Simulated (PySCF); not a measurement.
## Lr(90+): ionisation energy

Lr(90+) [Ne] 3s2 3p1 (2P) → Lr(91+) [Ne] 3s2 (1S), as a difference of total energies. Computed with PySCF 2.14 in an even-tempered Gaussian basis (16 s from 36 bohr⁻², ratio 2.5; 13 p from 46 bohr⁻², ratio 2.5; 4 d from 170 bohr⁻², ratio 2.7; 4 f from 260 bohr⁻², ratio 2.7), with scalar relativity by spin-free X2C-1e. Correlated levels: outer shells: 1s2 frozen; virtual orbitals above 40 to 60 times the deepest correlated orbital energy dropped. The calculations carry no spin-orbit coupling.

```csv
method,ionisation energy (eV)
UHF,14208.0
MP2 (outer shells),14208.9
SCS-MP2 (outer shells),14208.8
CCSD (outer shells),14208.9
CCSD(T) (outer shells),14208.9
```

A first-order spin-orbit estimate (lowest level to lowest level, LS coupling) adds 1074.0 eV.

Breit and QED terms and the two-electron picture change are absent.

First order in ζ underestimates the shift of j = l − 1/2 levels at high Z.

For comparison: 15600 ± 300 eV (theoretical estimate listed by NIST; NIST Atomic Spectra Database, ionization energies).
